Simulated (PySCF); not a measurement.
Someone meant to run SVWN5/3-21G (PySCF) on C₆H₁₃ (SMILES CC[CH]CCC), doublet, at a GFN2-xTB geometry.

The PySCF input:
```python
from pyscf import gto, scf, dft

mol = gto.Mole()
mol.atom = '''
    C    -2.22365079    0.70953404    0.25017021
    C    -1.74987497   -0.60924037   -0.39374897
    C    -0.34165507   -0.54364901   -0.83997967
    C     0.78500871   -1.04060170   -0.02143664
    C     1.96830218   -0.06167243    0.03185635
    C     1.59622970    1.23481547    0.73872037
    H    -1.62679024    0.93337737    1.13064456
    H    -2.12218896    1.53063301   -0.45553397
    H    -3.26743735    0.63117922    0.54592214
    H    -1.87352048   -1.41183918    0.33789918
    H    -2.40379414   -0.81670871   -1.24687253
    H    -0.11717209   -0.05448142   -1.77331812
    H     0.44039954   -1.25577448    0.99342040
    H     1.16351161   -1.98728287   -0.43922555
    H     2.29388972    0.15908079   -0.98682227
    H     2.80203965   -0.53645198    0.55413859
    H     0.77028189    1.71919203    0.22334346
    H     1.29207285    1.03595780    1.76449397
    H     2.44254933    1.91800254    0.75842048
'''
mol.basis = '3-21g'
mol.spin = 1
mol.verbose = 4
mol.charge = 1
mol.build()

mf = dft.UKS(mol)
mf.xc = 'lda,vwn'
mf.kernel()
mf.analyze()
```

It wrote (shortened):

```
Traceback (most recent call last):
  File "input.py", line 29, in <module>
  File "site-packages/pyscf/gto/mole.py", line 2604, in build
  File "site-packages/pyscf/gto/mole.py", line 2392, in nelec
RuntimeError: Electron number 48 and spin 1 are not consistent
Note mol.spin = 2S = Nalpha - Nbeta, not 2S+1
```

Task: Why isn't this the intended calculation, and what should change?

Result: The charge was typed as 1. The program stops before any SCF cycle: `RuntimeError: Electron number 48 and spin 1 are not consistent`. Mend: charge=0.
```diff
 mol.spin = 1
-mol.charge = 1
 mol.build()
```
The mended run converges to -232.87472 Eh.
